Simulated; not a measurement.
`[SiH3][CH2][AlH][SiH2]Cl` + `N/C(O)=C\O` → `[NH2][AlH][CH2][SiH3]` + `O/C=C(\O)[SiH2]Cl`  (formal exchange of groups at the Al–Si bond)

Calculated with an electronic-structure code (gas phase, PBE0-D4/def2-TZVP geometries, no zero-point term in ΔE). CCSD(T)/CBS is the MP2 limit (def2-TZVPP, def2-QZVPP) plus CCSD(T) − MP2 in def2-TZVPP, frozen cores. Double bonds are as drawn, so ΔE can hold a change between cis and trans. Functionals use def2-TZVPP. B3LYP here is the variant with VWN-RPA as its local correlation; programs differ in this. One conformer a species, not always the lowest. Close contacts that the SMILES don't draw, and that count in the energies: Cl···Al 2.50 Å in `[SiH3][CH2][AlH][SiH2]Cl`.

```csv
level,ΔE (eV)
B3LYP,-1.74
HF/def2-QZVPP,-1.96
```

Problem. What does CCSD(T)/CBS give? (Estimate.)

Solution. The calculation gave: -1.73 eV. The listed levels differ from it by -0.01, -0.23 eV.

Largest T1 diagnostic among the species: 0.012.

In def2-TZVPP, CCSD(T) changes the Hartree–Fock value by +0.26 eV (the triples alone add +0.04 eV) and MP2 changes it by +0.13 eV. The D4 term adds +0.05 eV with B3LYP and +0.03 eV with PBE0; it sums over pairs of atoms, weighted by their polarisabilities, and B3LYP, whose exchange is more repulsive, gets the larger term. From PBE to PBE0 (25 % exact exchange), in def2-TZVPP and without D4, ΔE moves by −0.06 eV.

CCSD(T)/CBS has its own doubt, a few kJ/mol and more with outer-core shells, so smaller differences from it don't rank the levels.

Wall times of runs on species here (10 to 13 atoms): PBE0-D4/def2-TZVPP single point (4 runs), 3.1 to 6.5 s each; MP2/def2-QZVPP single point (4 runs), 25 to 47 s each; PBE0-D4/def2-TZVP relaxation (4 runs), 27 s to 2 min each; PBE0-D4/def2-TZVP vibrational analysis (2 runs), 2.4 min each; CCSD(T)/def2-TZVPP single point (4 runs), 81 s to 17 min each. They ran on 4 threads of various AMD EPYC and Arm Neoverse processors. The hosts were shared, and the program was a development build.
